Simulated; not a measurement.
Values are calculated unless marked as measured or tabulated.
Species: the protactinium ion Pa16+. Configuration: [Xe] 4f14 5d7. Code: a radial shooting solver on a logarithmic mesh with Libxc functionals. Model: Dirac Kohn-Sham, LDA (Slater exchange, Perdew-Wang correlation), spin-unpolarised, spherical densities, point nucleus; open shells are shared between the two j in proportion to 2j + 1.

Unscreened Slater integrals over Kohn-Sham orbitals (hartree). Large and small components are both included.

\begin{tabular}{lr}
integral & value \\ \hline
F0(5d5/2,5d5/2) & 1.0602 \\
F2(5d5/2,5d5/2) & 0.56651 \\
F4(5d5/2,5d5/2) & 0.38968 \\
F0(5d5/2,5d3/2) & 1.0729 \\
F2(5d5/2,5d3/2) & 0.57241 \\
G2(5d5/2,5d3/2) & 0.57074 \\
G4(5d5/2,5d3/2) & 0.39261 \\
F0(5d5/2,5p3/2) & 1.1133 \\
F2(5d5/2,5p3/2) & 0.59085 \\
G1(5d5/2,5p3/2) & 0.74418 \\
G3(5d5/2,5p3/2) & 0.47296 \\
F0(5d5/2,5p1/2) & 1.1546 \\
G3(5d5/2,5p1/2) & 0.44011 \\
F0(5d3/2,5d3/2) & 1.0863 \\
F2(5d3/2,5d3/2) & 0.57965 \\
F0(5d3/2,5p3/2) & 1.1288 \\
F2(5d3/2,5p3/2) & 0.60188 \\
G1(5d3/2,5p3/2) & 0.76320 \\
G3(5d3/2,5p3/2) & 0.48549 \\
F0(5d3/2,5p1/2) & 1.1728 \\
G1(5d3/2,5p1/2) & 0.73016 \\
F0(5p3/2,5p3/2) & 1.1784 \\
F2(5p3/2,5p3/2) & 0.63720 \\
F0(5p3/2,5p1/2) & 1.2306 \\
G2(5p3/2,5p1/2) & 0.63125 \\
F0(5p1/2,5p1/2) & 1.2950 \\
\end{tabular}

Run time: the calculation behind this took 0.16 s (wall time) on one thread of Arm Neoverse V2. The host was shared, so the time is rough.
